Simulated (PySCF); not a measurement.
GeBH6NO4

The system: GeBH6NO4, a molecule drawn to mimic a surface site (built as: Ge site whose three back bonds go to OH, OB(OH)2, NH2; end group H); neutral, singlet. The structure, one conformer, was relaxed in the gas phase by PBE0-D3(BJ)/def2-SVP. No frequency run checks that it is a minimum.

SMILES: [NH2][GeH]([OH])[O]B(O)O

```xyz
13

Ge   -0.823   -0.470    0.684
O    -1.848   -1.903    0.616
O     0.715   -0.856   -0.145
B     1.606    0.058   -0.604
O     1.375    1.400   -0.417
O     2.745   -0.325   -1.253
N    -1.584    0.837   -0.321
H    -0.533   -0.266    2.174
H    -2.157   -2.071   -0.282
H     2.088    1.933   -0.784
H     2.794   -1.284   -1.319
H    -0.933    1.597   -0.511
H    -2.462    1.207    0.031
```
Atom numbers follow the order of the file, from 1.

Shieldings: GIAO PBE0/pcSseg-1. Shifts are against computed references at the same level: H TMS (σ 31.27 ppm). Core levels by delta-SCF with SCAN, pcX-2 on the ionised atom and pcseg-1 elsewhere, spin-free X2C; from the vacuum level, for chosen atoms.

Task: Give the NMR and core-level values of the distinct atoms.

Result: 
```tsv
atoms	bonded to	σ (ppm)	δ (ppm)	core level (eV)
Ge1	1 N + 2 O + 1 H	1307.4	-	-
O2	1 Ge + 1 H	282.3	-	1s 538.12
O3	1 B + 1 Ge	221.7	-	1s 537.76
B4	3 O	82.3	-	1s 198.11
O5	1 B + 1 H	253.6	-	1s 539.21
O6	1 B + 1 H	246.0	-	-
N7	1 Ge + 2 H	236.5	-	1s 404.64
H8	1 Ge	25.58	5.68	-
H9	1 O	30.06	1.21	-
H10	1 O	28.42	2.85	-
H11	1 O	28.19	3.08	-
H12	1 N	29.49	1.78	-
H13	1 N	30.91	0.36	-
```

Values are those of this one static structure; atoms that internal rotation interchanges would show their mean in an NMR spectrum.

Task: Which of O2, O3, O5 holds its core electrons tightest, and by how much against the loosest?

Result: O5 (bonded to 1 B + 1 H), by 1.46 eV over O3 (bonded to 1 B + 1 Ge).

Task: By CAM-B3LYP/def2-SVPD (TDDFT singlets, Tamm-Dancoff triplets, ionisation by delta-SCF), where does absorption start, and what does vertical ionisation take?

Result: The lowest singlet lies at 6.85 eV (f 0.053), the strongest of the first 6 at 8.21 eV (f 0.061), the lowest triplet at 6.40 eV; vertical ionisation takes 10.24 eV.

Shieldings and excitations lack spin-orbit coupling, which matters at and next to atoms heavier than Zn.

The 3 runs behind this took 3 min in all, one thread each of Arm Neoverse V1 on a shared host, launched as `OMP_NUM_THREADS=1 python cluster_run.py task.json out`.
